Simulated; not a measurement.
Reactions of C3H8AlBO, SMILES `[CH3][AlH][C]1(O)BC1`.

Calculated with an electronic-structure code (gas phase, PBE0-D4/def2-TZVP geometries, no zero-point term in ΔE). CBS: MP2 limit from def2 TZ/QZ plus the TZ coupled-cluster correction, frozen cores. This one scheme is used for every species. Elements past krypton have def2 core potentials. For Br, Te outer-core shells are correlated without core-valence functions, which leaves a few kJ/mol of doubt a bond. Scalar relativity is left out up to krypton. Each species was taken in one conformer, which may not be the lowest.

Order these by ΔE at CCSD(T)/CBS, lowest first. (Best estimate.)
A. `[CH3][AlH][C]1(O)BC1` + `F[SiH2]O[SiH2][SiH3]` → `[CH3][AlH][O][SiH2][SiH3]` + `OC1([SiH2]F)BC1`
B. `[CH3][AlH][C]1(O)BC1` + `F[SiH2]Cl` → `[CH3][AlH][Cl]` + `OC1([SiH2]F)BC1`
C. `[CH3][AlH][C]1(O)BC1` + `NC[SiH3]` → `[CH3][AlH][NH]C[SiH3]` + `OC1BC1`
D. `[CH3][AlH][C]1(O)BC1` + HBr → `[CH3][AlH][Br]` + `OC1BC1`
E. `[CH3][AlH][C]1(O)BC1` + `C=C(O)Br` → `C=[C](Br)[AlH][CH3]` + `OC1(O)BC1`
F. `[CH3][AlH][C]1(O)BC1` + `[SiH3][TeH]` → `[CH3][AlH][Te][SiH3]` + `OC1BC1`
G. `[CH3][AlH][C]1(O)BC1` + difluoromethane → `[CH3][AlH][CH2]F` + `OC1(F)BC1`

D (-156.8 kJ/mol), F (-117.6 kJ/mol), C (-81.9 kJ/mol), B (-64.9 kJ/mol), A (-32.6 kJ/mol), E (-21.1 kJ/mol), G (+53.4 kJ/mol).

Largest T1 diagnostic: 0.014, for `[CH3][AlH][C]1(O)BC1`.

Wall-clock times of runs on species here (2 to 15 atoms): PBE0-D4/def2-TZVP relaxation (19 runs), 2.4 s to 4.6 min each; PBE0-D4/def2-TZVP vibrational analysis (13 runs), 3.5 s to 2.6 min each. They ran on 2 to 4 threads of various AMD EPYC, Arm Neoverse and Intel Xeon processors (where recorded). Some hosts were shared, so the times are rough. The program was a development build.
